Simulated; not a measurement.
The multiplicity was assumed; other spin states weren't computed.

All values below come from r2SCAN-D4/def2-SVP. No frequencies were computed at this level.

Input:
```yaml
crystal:
  periodic: [false, false, false]
  atoms:
    - { symbol: Cu, position_ang: [0.000818, -0.002271, 1.327802] }
    - { symbol: Cu, position_ang: [-0.000791, 0.002254, -1.327801] }
    - { symbol: O, position_ang: [1.992298, -0.003829, 1.127801] }
    - { symbol: O, position_ang: [1.993158, -0.000219, -1.122019] }
    - { symbol: C, position_ang: [2.521666, -0.002618, 0.003042] }
    - { symbol: H, position_ang: [3.630987, -0.003394, 0.003575] }
    - { symbol: O, position_ang: [0.002557, 1.991544, 1.124309] }
    - { symbol: O, position_ang: [0.001349, 1.993077, -1.125504] }
    - { symbol: C, position_ang: [0.002361, 2.521279, -0.000187] }
    - { symbol: H, position_ang: [0.003629, 3.630582, 0.000454] }
    - { symbol: O, position_ang: [-1.990809, 0.000005, 1.130127] }
    - { symbol: O, position_ang: [-1.994553, 0.00406, -1.119678] }
    - { symbol: C, position_ang: [-2.521637, 0.002754, 0.006052] }
    - { symbol: H, position_ang: [-3.630952, 0.003588, 0.008018] }
    - { symbol: O, position_ang: [-0.001171, -1.995453, 1.117392] }
    - { symbol: O, position_ang: [-0.002816, -1.989302, -1.132421] }
    - { symbol: C, position_ang: [-0.002543, -2.521324, -0.008909] }
    - { symbol: H, position_ang: [-0.003653, -3.63063, -0.012054] }
basis:
  gaussian: { orbitals: def2-svp }
hamiltonian:
  xc: r2scan
  dispersion: d4
relax:
  max_steps: 150
magnetization:
  spin_polarized: true
  initial_magnetization: 2
```

Output:

```
Functional definition: r2SCAN
2776 factors; their error is unknown
mean field evaluation 1: about -109821.9270 eV, gradient 6.7e1 eV
mean field evaluation 2: about -109780.7405 eV, gradient 1.3e2 eV
mean field evaluation 4: about -109837.4269 eV, gradient 7.3e0 eV
mean field evaluation 8: about -109837.6706 eV, gradient 1.5e-1 eV
mean field evaluation 16: about -109837.5567 eV, gradient 9.7e-3 eV
mean field evaluation 32: about -109836.1567 eV, gradient 2.6e0 eV
mean field -109837.55674713 eV, -4036.4557598871 hartree, gradient 7.2e-5 eV, S^2 2.004448; 2 other end points of the search recorded, 0 dependent functions left out
reference -109837.55679526 eV, -4036.4557616559 hartree; 76, 74 occupied and 174, 176 virtual orbitals, 2776 factors
relax step   1: F+E_penalty+E_count = -109837.77061513 eV  Δ(F+E_penalty+E_count) = +0.000e0 eV  max|allowed force component| = 1.084e0 eV/Å  Δτ_max = 0.0000 Å  (90 SCF iters, accepted)
these checks for a lower state are left out or cut short: starts, cluster_reference, orbital_swaps, neighbouring_geometries, increment
2776 factors; their error is unknown
mean field -109837.73270964 eV, -4036.4622263901 hartree, gradient 1.3e-5 eV, S^2 2.004506; 0 other end points of the search recorded, 0 dependent functions left out
reference -109837.73275714 eV, -4036.4622281355 hartree; 76, 74 occupied and 174, 176 virtual orbitals, 2776 factors
relax step   2: F+E_penalty+E_count = -109837.94666999 eV  Δ(F+E_penalty+E_count) = -1.761e-1 eV  max|allowed force component| = 4.766e-1 eV/Å  Δτ_max = 0.0505 Å  (43 SCF iters, accepted)
these checks for a lower state are left out or cut short: starts, cluster_reference, orbital_swaps, neighbouring_geometries, increment
2776 factors; their error is unknown
mean field -109837.77406709 eV, -4036.4637462484 hartree, gradient 1.5e-5 eV, S^2 2.004476; 0 other end points of the search recorded, 0 dependent functions left out
reference -109837.77411393 eV, -4036.4637479696 hartree; 76, 74 occupied and 174, 176 virtual orbitals, 2776 factors
relax step   3: F+E_penalty+E_count = -109837.98879258 eV  Δ(F+E_penalty+E_count) = -4.212e-2 eV  max|allowed force component| = 2.484e-1 eV/Å  Δτ_max = 0.0509 Å  (42 SCF iters, accepted)
these checks for a lower state are left out or cut short: starts, cluster_reference, orbital_swaps, neighbouring_geometries, increment
2776 factors; their error is unknown
mean field -109837.77410443 eV, -4036.4637476206 hartree, gradient 2.3e-5 eV, S^2 2.004471; 0 other end points of the search recorded, 0 dependent functions left out
reference -109837.77415125 eV, -4036.4637493412 hartree; 76, 74 occupied and 174, 176 virtual orbitals, 2776 factors
relax step   4: F+E_penalty+E_count = -109837.98883229 eV  Δ(F+E_penalty+E_count) = -3.971e-5 eV  max|allowed force component| = 1.778e-1 eV/Å  Δτ_max = 0.0112 Å  (43 SCF iters, accepted)
these checks for a lower state are left out or cut short: starts, cluster_reference, orbital_swaps, neighbouring_geometries, increment
2776 factors; their error is unknown
mean field -109837.75101615 eV, -4036.4628991419 hartree, gradient 1.9e-5 eV, S^2 2.004474; 0 other end points of the search recorded, 0 dependent functions left out
reference -109837.75106293 eV, -4036.4629008609 hartree; 76, 74 occupied and 174, 176 virtual orbitals, 2776 factors
relax step   5: F+E_penalty+E_count = -109837.96578020 eV  Δ(F+E_penalty+E_count) = +2.305e-2 eV  max|allowed force component| = 6.099e-1 eV/Å  Δτ_max = 0.0504 Å  (44 SCF iters, rejected (line search))
these checks for a lower state are left out or cut short: starts, cluster_reference, orbital_swaps, neighbouring_geometries, increment
2776 factors; their error is unknown
mean field evaluation 64: about -109837.7785 eV, gradient 1.9e-1 eV
mean field -109837.77865738 eV, -4036.4639149385 hartree, gradient 2.2e-5 eV, S^2 2.004464; 0 other end points of the search recorded, 0 dependent functions left out
reference -109837.77870424 eV, -4036.4639166605 hartree; 76, 74 occupied and 174, 176 virtual orbitals, 2776 factors
relax step   6: F+E_penalty+E_count = -109837.99329529 eV  Δ(F+E_penalty+E_count) = -4.463e-3 eV  max|allowed force component| = 2.861e-2 eV/Å  Δτ_max = 0.0252 Å  (44 SCF iters, accepted)
these checks for a lower state are left out or cut short: starts, cluster_reference, orbital_swaps, neighbouring_geometries, increment
2776 factors; their error is unknown
mean field -109837.77901823 eV, -4036.4639281993 hartree, gradient 2.1e-5 eV, S^2 2.004463; 0 other end points of the search recorded, 0 dependent functions left out
reference -109837.77906508 eV, -4036.4639299212 hartree; 76, 74 occupied and 174, 176 virtual orbitals, 2776 factors
relax step   7: F+E_penalty+E_count = -109837.99365336 eV  Δ(F+E_penalty+E_count) = -3.581e-4 eV  max|allowed force component| = 1.671e-3 eV/Å  Δτ_max = 0.0163 Å  (42 SCF iters, accepted)
2776 factors; their error is unknown
mean field evaluation 96: about -109837.7790 eV, gradient 5.8e-4 eV
mean field -109837.77901823 eV, -4036.4639281993 hartree, gradient 2.4e-5 eV, S^2 2.004463; 1 other end points of the search recorded, 0 dependent functions left out
reference -109837.77906508 eV, -4036.4639299212 hartree; 76, 74 occupied and 174, 176 virtual orbitals, 2776 factors
Total energy: -109837.99370022 eV, -4036.4718176168 hartree
Atom 0 at     0.000677    -0.002156     1.234383 Å, force    -0.000079     0.000042    -0.000482 eV/Å
Atom 1 at    -0.000825     0.002095    -1.234386 Å, force    -0.000079     0.000051     0.000498 eV/Å
Atom 2 at     1.964927    -0.003116     1.129734 Å, force     0.000459    -0.000125    -0.000017 eV/Å
Atom 3 at     1.963641     0.000511    -1.131324 Å, force     0.000430    -0.000152    -0.000328 eV/Å
Atom 4 at     2.519094    -0.000704    -0.001116 Å, force    -0.000602    -0.000571     0.000194 eV/Å
Atom 5 at     3.631400     0.000707    -0.001725 Å, force    -0.000567    -0.001593    -0.000091 eV/Å
Atom 6 at     0.003193     1.962430     1.133530 Å, force    -0.000179     0.000386     0.000335 eV/Å
Atom 7 at     0.002086     1.966231    -1.127527 Å, force    -0.000198     0.000398    -0.000031 eV/Å
Atom 8 at     0.004367     2.519138     0.003939 Å, force    -0.000425    -0.000558    -0.000164 eV/Å
Atom 9 at     0.008074     3.631439     0.005786 Å, force    -0.001671    -0.000654     0.000083 eV/Å
Atom 10 at    -1.963697    -0.000765     1.132101 Å, force    -0.000347     0.000171     0.000027 eV/Å
Atom 11 at    -1.965168     0.003384    -1.128956 Å, force    -0.000315     0.000208    -0.000338 eV/Å
Atom 12 at    -2.519241     0.000803     0.001926 Å, force     0.000657     0.000367     0.000166 eV/Å
Atom 13 at    -3.631546    -0.000442     0.002668 Å, force     0.000552     0.001554    -0.000079 eV/Å
Atom 14 at    -0.001851    -1.966377     1.126752 Å, force     0.000365    -0.000361     0.000259 eV/Å
Atom 15 at    -0.003512    -1.962392    -1.134308 Å, force     0.000399    -0.000374     0.000034 eV/Å
Atom 16 at    -0.004205    -2.519190    -0.004749 Å, force     0.000104     0.000553    -0.000154 eV/Å
Atom 17 at    -0.007516    -3.631493    -0.006728 Å, force     0.001497     0.000660     0.000087 eV/Å
Dipole moment:     0.000071     0.000022    -0.000003 e Å
```

Cost: very roughly 7 core-minutes.
